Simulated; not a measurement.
The structure below was handed to an optimiser as a first guess. Ta(O)F3 (intended: bonds Ta1–O2, Ta1–F3, Ta1–F4, Ta1–F5), every atom displaced at random, sigma 0.30 A.

```xyz
5

Ta     0.0969    -0.2717     0.0647
O      0.6365     0.8524    -0.9937
F      1.3151    -1.1606     0.8450
F     -1.3472    -0.7923    -1.1791
F     -0.7012     1.3720     1.2631
```
Charge 0, spin multiplicity 3.

The numbers are results of PBE0/def2-TZVP with def2 ECPs, unrestricted, not measurements.

After 14 energy evaluations the energy has fallen by 94.4 kcal/mol and the intended bonds are there. The end point (Cs): minimum.

Final geometry:
Bond lengths (Å): Ta1–O2 1.945, Ta1–F3 1.864, Ta1–F4 1.871, Ta1–F5 1.864; angles (°): O2–Ta1–F3 91.0, O2–Ta1–F4 140.4, O2–Ta1–F5 90.9, F3–Ta1–F4 99.5, F3–Ta1–F5 147.6, F4–Ta1–F5 99.5.

At the end point <S²> = 2.00. Spin–orbit coupling is left out, which matters for heavy atoms. The multiplicity was held at 3; other spin states were not computed. TaOF3 is a d0 Ta(V) compound with a closed-shell singlet ground state, so this triplet is an excited state, and its Ta–O bond is longer than the ground state's Ta=O bond. Bonds are judged by distance (1.2 times the sum of covalent radii, 1.32 for bridging hydrogen, 1.5 where pieces are held stiffly; atoms across a flat four-ring of two O, N, S or halogen bridges, and doubly bridged s-block atoms, are not joined).
